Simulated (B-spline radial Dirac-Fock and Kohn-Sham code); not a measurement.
Level of theory: Dirac-Fock ΔSCF + Breit + QED; an atomic code on a B-spline grid. Free neutral atoms.

**Question.** Order these X-ray lines by photon energy, lowest first.
A. Sm Kβ1
B. Bi Kβ2'
C. Ba Kβ3
D. Eu Kα2
E. Po Kα2
F. At Kα2

**Answer.** C (36298.1 eV), D (40899.7 eV), A (45410.8 eV), E (76856.6 eV), F (78942.2 eV), B (89837.5 eV).

Values without a named source are computed, but for edge energies of neutral atoms, which are taken from tables.
